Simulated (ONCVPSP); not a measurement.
# La (Z = 57): what ONCVPSP 4.0.1 does with a changed input

Command:

```bash
oncvpsp.x < La.dat > La.out
```

Input:

```
# ATOM AND REFERENCE CONFIGURATION
# atsym  z   nc   nv     iexc    psfile
  La 57.00    9    4        4      upf
#
#   n    l    f
    1    0    2.00
    2    0    2.00
    2    1    6.00
    3    0    2.00
    3    1    6.00
    3    2   10.00
    4    0    2.00
    4    1    6.00
    4    2   10.00
    5    0    2.00
    5    1    6.00
    5    2    1.00
    6    0    1.75
#
# PSEUDOPOTENTIAL AND OPTIMIZATION
# lmax
    3
#
#   l,   rc,      ep,       ncon, nbas, qcut
    0    2.20    0.00    3    6    4.50
    1    1.75    0.00    3    7    5.00
    2    0.30    0.00    4    8    4.20
    3    3.95    0.15    5    9    3.20
#
# LOCAL POTENTIAL
# lloc, lpopt,  rc(5),   dvloc0
    4    5    1.60    1.00
#
# VANDERBILT-KLEINMAN-BYLANDER PROJECTORs
# l, nproj, debl
    0    2    1.50
    1    2    1.20
    2    2    3.10
    3    2    3.80
#
# MODEL CORE CHARGE
# icmod, fcfact, rcfact
    0    0.00    0.00
#
# LOG DERIVATIVE ANALYSIS
# epsh1, epsh2, depsh
   -3.00    5.00    0.02
#
# OUTPUT GRID
# rlmax, drl
    6.00    0.01
#
# TEST CONFIGURATIONS
# ncnf
    4
# nvcnf
#   n    l    f
    4
    5    0    2.00
    5    1    6.00
    5    2    1.00
    6    0    2.00
#
    4
    5    0    2.00
    5    1    6.00
    5    2    1.00
    6    0    1.00
#
    4
    5    0    2.00
    5    1    6.00
    5    2    1.00
    6    0    0.00
#
    4
    5    0    2.00
    5    1    5.00
    5    2    1.00
    6    0    2.00
#
```

This is an input that runs to its end, with one change: rc of l = 2 set to 0.30 bohr. The unchanged file is no sound one. Note: no bound ghost flagged; GHOST(+) flagged for s at 58.4 eV, d at 241.4 eV, f at 256.6 eV.

Task: How does the run end?

Result: The program refuses the input: "test_data: rc < rc(lloc) for l = 2. Not allowed.".

```
ONCVPSP  (Optimized Norm-Conservinng Vanderbilt PSeudopotential)
scalar-relativistic version 4.0.1

test_data: rc < rc(lloc) for l = 2.  Not allowed.
ERROR: test_data found   1 ERROR; stopping
```
